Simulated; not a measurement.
Results of a calculation; reference values are marked as such.
Os3+, configuration [Xe] 4f14 5d5 (the NIST ground configuration).

Code: a radial shooting solver on a logarithmic mesh with Libxc functionals. Model: scalar-relativistic Kohn-Sham, PBEsol, spin-polarised, spherical densities, point nucleus; open shells are filled with parallel spins first (spin-orbit coupling, left out, can overturn this in heavy ions).

Energy parts (hartree):
total: -17247.0495
kinetic: 19119.4395
electron-nucleus: -42672.3453
Hartree: 6638.3853
exchange-correlation: -332.5290

Orbitals (lengths in bohr, moments of r in powers of bohr; <r^-3> diverges for s and p1/2; r(max) is where P^2 peaks):
| orbital | occ. | eigenvalue (hartree) | r(max) | <r> | <r^-3> | <r^2> |
|---|---|---|---|---|---|---|
| 1s up | 1 | -2715.217 | 0.01103 | 0.01773 | - | 0.0004334 |
| 1s down | 1 | -2715.218 | 0.01103 | 0.01773 | - | 0.0004334 |
| 2s up | 1 | -473.8248 | 0.06340 | 0.07490 | - | 0.006643 |
| 2s down | 1 | -473.8134 | 0.06340 | 0.07490 | - | 0.006643 |
| 2p up | 3 | -412.7360 | 0.05220 | 0.06729 | 21890 | 0.005534 |
| 2p down | 3 | -412.7267 | 0.05220 | 0.06729 | 21890 | 0.005533 |
| 3s up | 1 | -111.1214 | 0.1788 | 0.1939 | - | 0.04301 |
| 3s down | 1 | -111.1170 | 0.1788 | 0.1939 | - | 0.04301 |
| 3p up | 3 | -93.18889 | 0.1774 | 0.1946 | 4933 | 0.04391 |
| 3p down | 3 | -93.18412 | 0.1774 | 0.1946 | 4933 | 0.04390 |
| 3d up | 5 | -73.16127 | 0.1444 | 0.1762 | 625.7 | 0.03638 |
| 3d down | 5 | -73.15315 | 0.1444 | 0.1762 | 625.7 | 0.03638 |
| 4s up | 1 | -24.33017 | 0.4048 | 0.4319 | - | 0.2106 |
| 4s down | 1 | -24.31932 | 0.4048 | 0.4319 | - | 0.2106 |
| 4p up | 3 | -18.44848 | 0.4252 | 0.4596 | 1163 | 0.2402 |
| 4p down | 3 | -18.43815 | 0.4252 | 0.4595 | 1163 | 0.2401 |
| 4d up | 5 | -11.15178 | 0.4346 | 0.4892 | 127.3 | 0.2771 |
| 4d down | 5 | -11.13949 | 0.4347 | 0.4890 | 127.4 | 0.2767 |
| 4f up | 7 | -3.04535 | 0.4054 | 0.5579 | 22.89 | 0.3843 |
| 4f down | 7 | -3.02399 | 0.4052 | 0.5539 | 23.05 | 0.3773 |
| 5s up | 1 | -4.52650 | 0.9149 | 1.007 | - | 1.137 |
| 5s down | 1 | -4.43374 | 0.9100 | 0.9985 | - | 1.118 |
| 5p up | 3 | -3.03211 | 1.032 | 1.164 | 180.8 | 1.529 |
| 5p down | 3 | -2.91283 | 1.024 | 1.153 | 186.9 | 1.502 |
| 5d up | 5 | -1.34032 | 1.327 | 1.599 | 11.31 | 2.947 |
| 5d down | 0 | -1.19474 | 1.311 | 1.608 | 11.53 | 3.001 |

The highest occupied level is 5d up at -36.472 eV. For comparison, the ionisation energy in NIST's Atomic Spectra Database is 41 eV (theoretical). In exact Kohn-Sham theory the highest level is minus the ionisation energy, but local and semilocal functionals leave it too shallow, through self-interaction and a potential that decays too fast; potentials with the right tail come closer. Spin moment in Bohr magnetons: 5. Summed over all electrons, <r^2> = 36.80 bohr^2, which gives a Langevin (diamagnetic) susceptibility term of -29.1 x 10^-6 cm^3/mol.

Cost: the run behind this needed 0.34 s of wall time on one thread (processor not recorded).
